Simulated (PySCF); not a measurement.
Someone meant to run DF-MP2/cc-pVDZ (PySCF) on CH₄Si, triplet, geometry from GFN2-xTB (a higher spin typed on purpose: for a closed-shell molecule this is an excited state).

PySCF was given this input:
```python
from pyscf import gto, scf, mp

mol = gto.M(
    atom='''
C    -1.22426281   -0.02855778    0.10302269
Si    0.60423509   -0.02037130   -0.11393472
H    -1.69861158    0.41099405    0.96776529
H    -1.90903764   -0.46242208   -0.60427614
H     1.32043894   -0.80621595    0.88593750
H     1.17349582    1.31418888   -0.27247670
''',
    basis='cc-pvdz',
    spin=2,
    verbose=4,
)

mf = scf.UHF(mol)
mf = mf.density_fit(auxbasis='def2-universal-jkfit')
mf.kernel()

pt = mp.MP2(mf, frozen=6)
pt.kernel()
print('E(MP2) = %.10f' % pt.e_corr)
```

What the program printed (banner, timings and long lists left out):

```
PySCF version 2.14.0

[INPUT] verbose = 4
[INPUT] num. atoms = 6
[INPUT] num. electrons = 24
[INPUT] charge = 0
[INPUT] spin (= nelec alpha-beta = 2S) = 2
[INPUT] symmetry False subgroup None
[INPUT] Mole.unit = angstrom
[INPUT] Symbol           X                Y                Z      unit          X                Y                Z       unit  Magmom
[INPUT]  1 C     -1.224262810000  -0.028557780000   0.103022690000 AA   -2.313521415390  -0.053966382926   0.194684668716 Bohr   0.0
[INPUT]  2 Si     0.604235090000  -0.020371300000  -0.113934720000 AA    1.141838834952  -0.038496177801  -0.215305416879 Bohr   0.0
[INPUT]  3 H     -1.698611580000   0.410994050000   0.967765290000 AA   -3.209910678215   0.776666193326   1.828811350960 Bohr   0.0
[INPUT]  4 H     -1.909037640000  -0.462422080000  -0.604276140000 AA   -3.607558301086  -0.873851085152  -1.141916408209 Bohr   0.0
[INPUT]  5 H      1.320438940000  -0.806215950000   0.885937500000 AA    2.495267960811  -1.523527342756   1.674179238482 Bohr   0.0
[INPUT]  6 H      1.173495820000   1.314188880000  -0.272476700000 AA    2.217585708122   2.483457059149  -0.514906338325 Bohr   0.0

nuclear repulsion = 49.3273683239308
number of shells = 22
number of NR pGTOs = 95
number of NR cGTOs = 52
basis = cc-pvdz
ecp = {}

******** <class 'pyscf.df.df_jk.DFUHF'> ********
method = DFUHF
initial guess = minao
damping factor = 0
level_shift factor = 0
DIIS = <class 'pyscf.scf.diis.CDIIS'>
diis_start_cycle = 1
diis_space = 8
diis_damp = 0
SCF conv_tol = 1e-09
SCF conv_tol_grad = None
SCF max_cycles = 50
direct_scf = False
number electrons alpha = 13  beta = 11
Set gradient conv threshold to 3.16228e-05
******** <class 'pyscf.df.df.DF'> ********
auxbasis = def2-universal-jkfit
init E= -328.861395250373

cycle= 1 E= -328.999051158275  delta_E= -0.138  |g|= 0.179  |ddm|= 1.42
cycle= 2 E= -329.035013446777  delta_E= -0.036  |g|= 0.0631  |ddm|= 0.267
cycle= 3 E= -329.040071050405  delta_E= -0.00506  |g|= 0.0235  |ddm|= 0.0978
cycle= 4 E= -329.040879089476  delta_E= -0.000808  |g|= 0.00951  |ddm|= 0.0424
cycle= 5 E= -329.041069884254  delta_E= -0.000191  |g|= 0.00393  |ddm|= 0.0246
cycle= 6 E= -329.041105835534  delta_E= -3.6e-05  |g|= 0.00125  |ddm|= 0.0134
cycle= 7 E= -329.04110928954  delta_E= -3.45e-06  |g|= 0.000404  |ddm|= 0.00375
cycle= 8 E= -329.041109681762  delta_E= -3.92e-07  |g|= 0.000126  |ddm|= 0.00142
cycle= 9 E= -329.041109723162  delta_E= -4.14e-08  |g|= 3.85e-05  |ddm|= 0.000615
cycle= 10 E= -329.041109726955  delta_E= -3.79e-09  |g|= 9.79e-06  |ddm|= 0.000169
cycle= 11 E= -329.041109727165  delta_E= -2.1e-10  |g|= 2.47e-06  |ddm|= 2.84e-05
Extra cycle  E= -329.041109727174  delta_E= -9.09e-12  |g|= 1.34e-06  |ddm|= 5.28e-06
converged SCF energy = -329.041109727174  <S^2> = 2.0109786  2S+1 = 3.0073102

******** <class 'pyscf.mp.dfump2.DFUMP2'> ********
nocc = (np.int64(7), np.int64(5)), nmo = (46, 46)
frozen orbitals 6
E(DFUMP2) = -329.242289208392  E_corr = -0.201179481217749
E(SCS-DFUMP2) = -329.248482084607  E_corr = -0.207372357433142
E_corr(same-spin) = -0.0392804077247954
E_corr(oppo-spin) = -0.161899073492953
E(MP2) = -0.2011794812
```

Question: Find the mistake and give the fix.

Answer: pt.e_corr was printed as the total energy. The run ends without an error and prints the correlation energy, -0.20118 Eh, under the name of the total, which is -329.24229 Eh. Mend: pt.e_tot.
```diff
 pt.kernel()
-print('E(MP2) = %.10f' % pt.e_corr)
+print('E(MP2) = %.10f' % pt.e_tot)
```
